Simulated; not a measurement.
The numbers below are computed, except where a source is named.
All-electron atom: Db3+ in [Rn] 5f14 6d2 (the NIST ground configuration). Code: a radial shooting solver on a logarithmic mesh with Libxc functionals. Model: Dirac Kohn-Sham, LDA (Slater exchange, Perdew-Wang correlation), spin-unpolarised, spherical densities, point nucleus; open shells fill j = l - 1/2 first.

X-ray form factor f0, the Fourier transform of the density (f0(0) = 102):

sin(theta)/lambda (1/angstrom),f0 (electrons)
0.05,101.095
0.1,98.542
0.15,94.757
0.2,90.233
0.25,85.404
0.3,80.583
0.4,71.654
0.5,64.079
0.6,57.816
0.8,48.294
1,41.455
1.25,35.119
1.5,30.121
2,22.309

The calculation behind this needed 0.24 s on one thread (processor not recorded).
